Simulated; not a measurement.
Values are calculated unless marked as measured or tabulated.
All-electron atom: the berkelium ion Bk+ in [Rn] 5f9 7p1 (not the ground configuration).

Code: a radial shooting solver on a logarithmic mesh with Libxc functionals. Model: Dirac Kohn-Sham, PBE, spin-unpolarised, spherical densities, point nucleus; open shells are shared between the two j in proportion to 2j + 1.

Energy parts (hartree):
total: -32228.7291
kinetic: 40874.6036
electron-nucleus: -84471.8082
Hartree: 11897.5133
exchange-correlation: -529.0378

Orbitals (lengths in bohr, moments of r in powers of bohr):
1s1/2: occ. 2; eigenvalue (hartree) -4851.570; <r> 0.01257; small-component weight 1.45e-01
2s1/2: occ. 2; eigenvalue (hartree) -924.8920; <r> 0.05193; small-component weight 3.45e-02
2p1/2: occ. 2; eigenvalue (hartree) -892.8997; <r> 0.04175; small-component weight 3.46e-02
2p3/2: occ. 4; eigenvalue (hartree) -709.0585; <r> 0.05270; small-component weight 2.86e-02
3s1/2: occ. 2; eigenvalue (hartree) -237.5466; <r> 0.1356; small-component weight 1.19e-02
3p1/2: occ. 2; eigenvalue (hartree) -223.0870; <r> 0.1270; small-component weight 1.19e-02
3p3/2: occ. 4; eigenvalue (hartree) -180.1314; <r> 0.1467; small-component weight 1.01e-02
3d3/2: occ. 4; eigenvalue (hartree) -157.8940; <r> 0.1261; small-component weight 9.99e-03
3d5/2: occ. 6; eigenvalue (hartree) -149.4670; <r> 0.1317; small-component weight 9.56e-03
4s1/2: occ. 2; eigenvalue (hartree) -62.55014; <r> 0.2933; small-component weight 4.42e-03
4p1/2: occ. 2; eigenvalue (hartree) -55.94996; <r> 0.2909; small-component weight 4.31e-03
4p3/2: occ. 4; eigenvalue (hartree) -44.45365; <r> 0.3288; small-component weight 3.62e-03
4d3/2: occ. 4; eigenvalue (hartree) -34.15494; <r> 0.3234; small-component weight 3.41e-03
4d5/2: occ. 6; eigenvalue (hartree) -32.08478; <r> 0.3344; small-component weight 3.25e-03
4f5/2: occ. 6; eigenvalue (hartree) -18.52045; <r> 0.3190; small-component weight 2.91e-03
4f7/2: occ. 8; eigenvalue (hartree) -17.95725; <r> 0.3243; small-component weight 2.84e-03
5s1/2: occ. 2; eigenvalue (hartree) -14.39384; <r> 0.6014; small-component weight 1.49e-03
5p1/2: occ. 2; eigenvalue (hartree) -11.73557; <r> 0.6219; small-component weight 1.39e-03
5p3/2: occ. 4; eigenvalue (hartree) -8.84598; <r> 0.7023; small-component weight 1.14e-03
5d3/2: occ. 4; eigenvalue (hartree) -4.98993; <r> 0.7743; small-component weight 9.31e-04
5d5/2: occ. 6; eigenvalue (hartree) -4.56067; <r> 0.8023; small-component weight 8.75e-04
6s1/2: occ. 2; eigenvalue (hartree) -2.28870; <r> 1.331; small-component weight 3.58e-04
6p1/2: occ. 2; eigenvalue (hartree) -1.51393; <r> 1.489; small-component weight 2.84e-04
6p3/2: occ. 4; eigenvalue (hartree) -1.06678; <r> 1.754; small-component weight 2.02e-04
5f5/2: occ. 3.85714; eigenvalue (hartree) -0.45243; <r> 1.212; small-component weight 4.30e-04
5f7/2: occ. 5.14286; eigenvalue (hartree) -0.39866; <r> 1.259; small-component weight 4.06e-04
7p1/2: occ. 0.333333; eigenvalue (hartree) -0.24779; <r> 4.464; small-component weight 2.87e-05
7p3/2: occ. 0.666667; eigenvalue (hartree) -0.20944; <r> 5.111; small-component weight 2.23e-05

The highest occupied level is 7p3/2 at -5.699 eV. Summed over all electrons, <r^2> = 82.29 bohr^2, which gives a Langevin (diamagnetic) susceptibility term of -65.2 x 10^-6 cm^3/mol. The density falls to 0.001 e/bohr^3 at r = 4.72 bohr.

Time and hardware: the calculation behind this took 0.28 s of wall time on one thread (processor not recorded).
